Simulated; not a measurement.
Minus the highest occupied eigenvalue as an estimate of the ionisation energy, Rn60+ to Rn79+. The LB94 potential has the -1/r tail that LDA and GGA lack but no energy functional. All-electron calculation, non-relativistic Kohn-Sham, LB94 model potential, spin-polarised, spherical densities, point nucleus; open shells are filled with parallel spins first (spin-orbit coupling, left out, can overturn this in heavy ions); relativity is left out, which matters for an element this heavy. Program: a radial shooting solver on a logarithmic mesh with Libxc functionals.

species  configuration     HOMO  -e(HOMO) (eV)  <r> (bohr)  IE, NIST (eV)    kind
Rn60+         [Ar] 3d8  3d down         6474.7       0.146           6476  theory
Rn61+         [Ar] 3d7  3d down         6629.7       0.145           6646  theory
Rn62+         [Ar] 3d6  3d down         6785.5       0.144           6807  theory
Rn63+         [Ar] 3d5    3d up         6976.1       0.143           6964  theory
Rn64+         [Ar] 3d4    3d up         7136.7       0.142           7283  theory
Rn65+         [Ar] 3d3    3d up         7298.3       0.142           7450  theory
Rn66+         [Ar] 3d2    3d up         7460.9       0.141           7630  theory
Rn67+         [Ar] 3d1    3d up         7624.3       0.140           7800  theory
Rn68+             [Ar]       3p         8071.6       0.163           8260  theory
Rn69+     [Ne] 3s2 3p5  3p down         8212.8       0.162           8410  theory
Rn70+     [Ne] 3s2 3p4  3p down         8354.1       0.161           8570  theory
Rn71+     [Ne] 3s2 3p3    3p up         8519.2       0.161           8710  theory
Rn72+     [Ne] 3s2 3p2    3p up         8663.0       0.160           9610  theory
Rn73+     [Ne] 3s2 3p1    3p up         8806.8       0.159           9780  theory
Rn74+         [Ne] 3s2       3s         9101.0       0.169          10120  theory
Rn75+         [Ne] 3s1    3s up         9244.4       0.168          10290  theory
Rn76+             [Ne]       2p          21374      0.0612          21770  theory
Rn77+     [He] 2s2 2p5  2p down          21746      0.0609          22160  theory
Rn78+     [He] 2s2 2p4  2p down          22114      0.0606          22600  theory
Rn79+     [He] 2s2 2p3    2p up          22578      0.0603          22990  theory

Reference values: NIST Atomic Spectra Database (exp. = measured, semi-emp. = semi-empirical, theory = theoretical value adopted there). Relativity is left out here, which matters for elements this heavy. Open shells are spherical and high-spin; term and fine-structure splittings are not resolved. For the highly charged ions the gap to NIST does not measure LB94 alone. Relativity, which these runs lack, binds the s electron of Rn75+ more strongly by about 900 eV (Dirac minus Schroedinger energy of a one-electron ion with the same level; inner penetration adds to it), while NIST minus -e(HOMO) is 1045.6 eV. Steps in the NIST column where removal passes from j = l + 1/2 to j = l - 1/2 have no counterpart in these runs.

Timing: 20 timed runs behind this took 0.08 to 0.17 s of wall time each (median 0.12 s), on one thread (processor not recorded).
